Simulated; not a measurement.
Reactions of CH₆F₂Si₂ (`C[SiH2][SiH](F)F`).

Computed with an electronic-structure code on PBE0-D4/def2-TZVP structures; ΔE is electronic, products minus reactants. CBS: MP2 limit from def2 TZ/QZ plus the TZ coupled-cluster correction, frozen cores. This one scheme is used for every species. Open shells (•) are unrestricted, without spin–orbit coupling. For As outer-core shells are correlated without core-valence functions, which leaves a few kJ/mol of doubt a bond. Scalar relativity is left out up to krypton. Each species was taken in one conformer, which may not be the lowest.

```csv
reaction,CCSD(T)/CBS(def2) (eV)
`C[SiH2][SiH](F)F` + `NCF` → `C[SiH2]NCF` + `F[SiH2]F`,-0.60
`C[SiH2][SiH](F)F` → `F[Si]F` + `C[SiH3]`,1.35
`C[SiH2][SiH](F)F` + HCl → `C[SiH2][SiH](F)Cl` + H–F,?
`C[SiH2][SiH](F)F` + H₂O → `C[SiH2][SiH](O)F` + H–F,?
`C[SiH2][SiH](F)F` + `CO[SiH2]F` → `C[SiH2]O[SiH2]F` + `C[SiH](F)F`,-2.47
`C[SiH2][SiH](F)F` + `CN[SiH2]O` → `CN([SiH2]O)[SiH](F)F` + `C[SiH3]`,-1.04
`C[SiH2][SiH](F)F` → `F[SiH]F`• + `C[SiH2]`•,3.60
`C[SiH2][SiH](F)F` + SiH₄ → `C[SiH2][SiH](F)[SiH3]` + H–F,?
`C[SiH2][SiH](F)F` → `C[SiH2]F` + `F[SiH]`,2.13
`C[SiH2][SiH](F)F` + `O[AsH2]` → `C[SiH2][AsH]O` + `F[SiH2]F`,-0.41
```

(1) Fill in the missing values. (Best estimate.)

Largest T1 diagnostic: 0.015, for `F[SiH]`.

Results:

(1) The program gave: `C[SiH2][SiH](F)F` + HCl → `C[SiH2][SiH](F)Cl` + H–F: +0.40 eV; `C[SiH2][SiH](F)F` + H₂O → `C[SiH2][SiH](O)F` + H–F: +0.41 eV; `C[SiH2][SiH](F)F` + SiH₄ → `C[SiH2][SiH](F)[SiH3]` + H–F: +1.54 eV.

Wall-clock times of runs on species here (2 to 14 atoms): PBE0-D4/def2-TZVP relaxation (24 runs), 0.65 s to 4 min each on 2 to 4 threads, plus one NVIDIA H100 GPU for 2 of the runs; PBE0-D4/def2-TZVP vibrational analysis (19 runs), 0.8 s to 4.7 min each on 2 to 4 threads. They ran on various AMD EPYC and Arm Neoverse processors (where recorded). Some hosts and some GPUs were shared, so the times are rough. The program was a development build.
